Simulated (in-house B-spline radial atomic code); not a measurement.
Configurations of Db8+, with energies counted from [Rn] (5f5/2)6 (5f7/2)5. Computed with an all-electron radial atomic-structure program (B-spline basis): Dirac-Hartree-Fock, average of each configuration as written, Fermi nucleus of rms radius 5.95995 fm. Energies include first-order Breit, QED and recoil terms.

Occupations are held fixed; configurations that lie above the ionisation limit could autoionise.

| configuration | E - E(ref) (eV) | highest orbital | its <r> (bohr) |
| --- | --- | --- | --- |
| [Rn] (5f5/2)5 (5f7/2)6 | 4.2115 | 6p3/2 | 1.322 |
| [Rn] (5f5/2)6 (5f7/2)4 (10p1/2)1 | 124.06 | 10p1/2 | 7.61 |
| [Xe] 4f14 5d10 (5f5/2)3 (5f7/2)8 6s2 (6p1/2)1 (6p3/2)4 9s1 | 146.99 | 9s1/2 | 5.184 |
| [Xe] 4f14 5d10 (5f5/2)3 (5f7/2)8 6s2 (6p1/2)1 (6p3/2)4 (8f7/2)1 | 154.55 | 8f7/2 | 5.906 |
| [Xe] 4f14 (5d3/2)3 (5d5/2)6 (5f5/2)6 (5f7/2)5 6s2 6p6 (6d5/2)1 | 235.71 | 6d5/2 | 1.605 |
| [Xe] (4f5/2)5 (4f7/2)8 5d10 (5f5/2)6 (5f7/2)6 6s2 6p6 | 737 | 6p3/2 | 1.315 |

(1) Order these further configurations by energy, lowest first.
A. [Xe] 4f14 (5d3/2)4 (5d5/2)5 (5f5/2)3 (5f7/2)8 6s2 6p6 (10f7/2)1
B. [Xe] 4f14 5d10 (5f5/2)5 (5f7/2)6 6s2 (6p1/2)1 (6p3/2)4 (9g7/2)1
C. [Xe] 4f14 5d10 (5f5/2)6 (5f7/2)5 6s2 (6p1/2)1 (6p3/2)4 (8g9/2)1
D. [Rn] (5f5/2)2 (5f7/2)8 (8d5/2)1
E. [Xe] 4f14 5d10 (5f5/2)3 (5f7/2)8 6s2 (6p1/2)2 (6p3/2)3 (8p1/2)1

(2) How far above the reference does [Rn] (5f5/2)3 (5f7/2)8 lie?

(3) How far above the reference does [Xe] 4f14 (5d3/2)3 (5d5/2)6 (5f5/2)6 (5f7/2)5 6s2 6p6 (10p3/2)1 lie?

Answers

(1) E (105.18 eV), D (124.75 eV), C (155 eV), B (162.82 eV), A (312.17 eV).

(2) 10.137 eV; its least bound orbital is 6p3/2 with <r> = 1.32 bohr.

(3) 315.46 eV; its least bound orbital is 10p3/2 with <r> = 8.04 bohr.

Time and hardware: 14 timed runs behind this took 2.3 to 3 s of wall time each (median 2.6 s), on one thread (processor not recorded).
